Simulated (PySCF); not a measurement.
C3H9NOSi2.
Atom-mapped SMILES: `[CH2:1]=[N:2][Si@H:3]1[CH2:4][CH2:5][SiH2:6][O:7]1` (hydrogens: H8, H9 on C1; H10 on Si3; H11, H12 on C4; H13, H14 on C5; H15, H16 on Si6)

The same species was optimised twice, with GFN2-xTB and with PBE0-D3(BJ)/def2-SVP (PySCF), and the same property calculations (PySCF, gas phase) were run on both structures.

```csv
coordinate,GFN2-xTB,PBE0-D3(BJ)/def2-SVP,change
Si6–O7 (Å),1.636,1.682,+0.046
Si3–O7 (Å),1.636,1.672,+0.036
N2–Si3 (Å),1.722,1.753,+0.031
C1=N2 (Å),1.246,1.262,+0.016
Si3–C4 (Å),1.903,1.888,-0.015
C5–Si6 (Å),1.907,1.896,-0.011
C4–C5 (Å),1.535,1.546,+0.011
C1–N2–Si3 (°),132.3,123.9,-8.4
Si3–O7–Si6 (°),118.9,115.5,-3.4
N2–Si3–O7 (°),106.0,109.3,+3.3
N2–Si3–C4 (°),107.9,110.3,+2.4
C5–Si6–O7 (°),98.7,100.0,+1.3
C4–Si3–O7 (°),99.6,100.7,+1.1
Si3–C4–C5 (°),106.6,107.7,+1.1
C4–C5–Si6 (°),107.6,106.7,-0.9
C1–N2–Si3–C4 (°),123,130,+7
```

Rotational constants: A = 3935, B = 1209, C = 1034 MHz (GFN2-xTB) against A = 4004, B = 1176, C = 1004 MHz (PBE0-D3(BJ)/def2-SVP). Point groups within 0.08 Å: C1 and C1.

On the GFN2-xTB structure: lowest singlet, TDDFT (eV) 4.04 [CAM-B3LYP/def2-SVPD]; lowest triplet, Tamm–Dancoff (eV) 3.44 [CAM-B3LYP/def2-SVPD]; isotropic polarisability (au) 91.8 [CAM-B3LYP/def2-SVPD]; HOMO (eV) -8.52 [CAM-B3LYP/def2-SVPD]; LUMO (eV) 0.21 [CAM-B3LYP/def2-SVPD]; dipole (D) 1.97 [CAM-B3LYP/def2-SVPD]; HOMO (eV) -7.10 [PBE0/pcSseg-1]; LUMO (eV) -0.93 [PBE0/pcSseg-1]; dipole (D) 2.01 [PBE0/pcSseg-1]; GIAO shielding of C1 (ppm) 14.0 [PBE0/pcSseg-1]; GIAO shielding of N2 (ppm) -164.1 [PBE0/pcSseg-1]; GIAO shielding of Si3 (ppm) 352.7 [PBE0/pcSseg-1]; GIAO shielding of C4 (ppm) 174.9 [PBE0/pcSseg-1]; GIAO shielding of C5 (ppm) 176.6 [PBE0/pcSseg-1]; GIAO shielding of Si6 (ppm) 353.8 [PBE0/pcSseg-1]; GIAO shielding of O7 (ppm) 276.3 [PBE0/pcSseg-1].

Q: What do these properties become on the PBE0-D3(BJ)/def2-SVP structure?

A: 
| property | level | on GFN2-xTB | on PBE0-D3(BJ)/def2-SVP | change |
| --- | --- | --- | --- | --- |
| lowest singlet, TDDFT (eV) | CAM-B3LYP/def2-SVPD | 4.04 | 4.05 | +0.01 |
| lowest triplet, Tamm–Dancoff (eV) | CAM-B3LYP/def2-SVPD | 3.44 | 3.44 | 0.00 |
| isotropic polarisability (au) | CAM-B3LYP/def2-SVPD | 91.8 | 93.5 | +1.7 |
| HOMO (eV) | CAM-B3LYP/def2-SVPD | -8.52 | -8.59 | -0.07 |
| LUMO (eV) | CAM-B3LYP/def2-SVPD | 0.21 | 0.14 | -0.07 |
| dipole (D) | CAM-B3LYP/def2-SVPD | 1.97 | 1.93 | -0.04 |
| energy, GFN2-xTB geometry as zero (kcal/mol) | CAM-B3LYP/def2-SVPD | 0.0 | -5.3 | -5.3 |
| HOMO (eV) | PBE0/pcSseg-1 | -7.10 | -7.16 | -0.06 |
| LUMO (eV) | PBE0/pcSseg-1 | -0.93 | -1.00 | -0.07 |
| dipole (D) | PBE0/pcSseg-1 | 2.01 | 1.95 | -0.06 |
| energy, GFN2-xTB geometry as zero (kcal/mol) | PBE0/pcSseg-1 | 0.0 | -4.7 | -4.7 |
| GIAO shielding of C1 (ppm) | PBE0/pcSseg-1 | 14.0 | 6.9 | -7.1 |
| GIAO shielding of N2 (ppm) | PBE0/pcSseg-1 | -164.1 | -167.9 | -3.8 |
| GIAO shielding of Si3 (ppm) | PBE0/pcSseg-1 | 352.7 | 339.4 | -13.3 |
| GIAO shielding of C4 (ppm) | PBE0/pcSseg-1 | 174.9 | 175.2 | +0.3 |
| GIAO shielding of C5 (ppm) | PBE0/pcSseg-1 | 176.6 | 175.8 | -0.8 |
| GIAO shielding of Si6 (ppm) | PBE0/pcSseg-1 | 353.8 | 351.4 | -2.4 |
| GIAO shielding of O7 (ppm) | PBE0/pcSseg-1 | 276.3 | 272.1 | -4.2 |

The heavy atoms differ by 0.087 Å rms after alignment. Among bonds between heavy atoms Si6–O7 changes most (+0.046 Å). Changes are differences of the printed values. Neither structure is proved a minimum here.

Wall times with 16 atoms in the input: PBE0/pcSseg-1 NMR shielding (2 runs), 47 to 60 s each; PBE0-D3(BJ)/def2-SVP geometry optimisation, 3.2 min; TDDFT CAM-B3LYP/def2-SVPD (2 runs), 1.7 to 6 min each. They ran on one thread of Arm Neoverse N1. This isn't a like-for-like benchmark. The hosts were shared with other jobs.
